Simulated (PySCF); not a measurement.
EPR parameters of [C6H8O2]+

Species: C6H8O2 (charge +1 and doublet state).
Cartesian coordinates in Å at the GFN2-xTB level; atoms count from 1:
```xyz
16
C6H8O2 angstrom
C     -1.039    1.912   -0.151
C     -0.789    0.626    0.122
C     -1.514   -0.669   -0.044
C     -0.249   -1.424    0.378
C      0.431   -0.076    0.607
C      1.691    0.285   -0.249
O      1.994    1.422   -0.425
O      2.281   -0.794   -0.672
H     -0.226    2.627   -0.197
H     -2.034    2.283   -0.350
H     -1.928   -0.877   -1.031
H     -2.331   -0.753    0.679
H     -0.329   -2.044    1.270
H      0.188   -2.037   -0.410
H      0.744    0.150    1.631
H      3.102   -0.622   -1.170
```

The hyperfine couplings belong to this conformer and change with its torsions.

The species is `O=C([C@H]1[C]([CH2+])CC1)O` [radical] (charge +1).

Computed with UKS B3LYP, pcH-1 on C H O, non-relativistic, mean-field spin-orbit, GIAO (PySCF). The structure is a single GFN2-xTB conformer in the gas phase; no vibrational or solvent corrections. The geometry wasn't refined by DFT: couplings that depend on bond lengths, twists or pyramidal angles can differ widely from those at the functional's own minimum, by a factor of two or more for some ions and for spin on atoms past the first row. The frame is twisted about the C1–C2 bond at this geometry (dihedral H9–C1–C2–C5 = 11°); couplings at other torsion angles weren't computed. The SCF solution wasn't tested for stability.

| Property | Result |
| --- | --- |
| g1, g2, g3 | 2.00228, 2.00370, 2.00430 |
| g_iso | 2.00343 |
| Form of g | rhombic: the two nearest values differ by 30 % of g3 − g1 |
| ⟨S²⟩ | 0.7555 (exact 0.7500) |
| α and β electrons | 30, 29 |
| HOMO–LUMO gap, α and β orbitals | 6.29, 1.93 eV |

Hyperfine couplings atom by atom, in 10⁻⁴ cm⁻¹; T1 to T3 are the principal values of the dipolar part; ρ(0) is the spin density at the nucleus (1 × 10⁻⁴ cm⁻¹ = 2.998 MHz):

```csv
atom,isotope,a_iso,T1,T2,T3,Mulliken spin population,ρ(0) (bohr⁻³)
C1,13C,10.1,-14.3,-13.7,28.0,0.51,0.0270
C2,13C,-1.6,-7.7,-4.9,12.6,0.19,-0.0042
C3,13C,1.0,-1.7,-1.5,3.3,0.01,0.0028
C4,13C,-1.8,-0.8,-0.3,1.1,0.01,-0.0049
C5,13C,-3.4,-3.1,-2.6,5.6,0.03,-0.0090
C6,13C,14.8,-2.6,-1.5,4.1,0.03,0.0395
O7,17O,-2.7,-15.4,7.4,8.1,0.15,0.0134
O8,17O,-6.9,-2.8,1.2,1.6,0.01,0.0342
H9,1H,-4.5,-6.2,-2.2,8.4,-0.02,-0.0030
H10,1H,-5.5,-6.5,-1.7,8.3,-0.02,-0.0037
H11,1H,6.9,-1.3,-1.0,2.3,0.01,0.0046
H12,1H,41.8,-1.6,-0.4,2.0,0.05,0.0280
H13,1H,8.6,-0.8,-0.5,1.3,0.01,0.0058
H14,1H,9.8,-0.8,-0.6,1.4,0.01,0.0066
H15,1H,12.9,-1.4,-1.1,2.6,0.01,0.0086
H16,1H,3.4,-1.0,0.0,1.0,0.01,0.0023
```

The Mulliken spin populations are largest on C1 (+0.51), C2 (+0.19) and O7 (+0.15). The angles at C1 add up to 360.0°, so it is planar.

C2, the radical centre as drawn in `[CH2+][C]1CC[C@H]1C(=O)O`, holds a spin population of +0.19 out of 1.

Under fast tumbling the dipolar parts average out, and these isotropic splittings remain (the largest six): 1 × 1H (H12, I = 1/2, 2 lines) with 4.47 mT, 1 × 1H (H15, I = 1/2, 2 lines) with 1.37 mT, 1 × 1H (H14, I = 1/2, 2 lines) with 1.04 mT, 1 × 1H (H13, I = 1/2, 2 lines) with 0.92 mT, 1 × 1H (H11, I = 1/2, 2 lines) with 0.74 mT and 1 × 1H (H10, I = 1/2, 2 lines) with 0.59 mT.

H9 and H10 aren't averaged: C1 is flat or nearly so (angle sum 360°), and its turn about the short C1–C2 bond (1.34 Å) is taken as slow.

The 13C coupling of C6 (44.4 MHz) shows only in satellite lines or after enrichment, since that isotope makes up about 1.07 % of natural carbon.

The 17O coupling of O8 (-20.7 MHz) shows only in satellite lines or after enrichment, since that isotope makes up about 0.038 % of natural oxygen.

Time: 71 s (with the writing of density and orbital grids); peak memory 0.97 GiB. Hardware: one thread, Arm Neoverse V2 (aarch64), shared host with 64 logical CPUs at a one-minute load of 27.
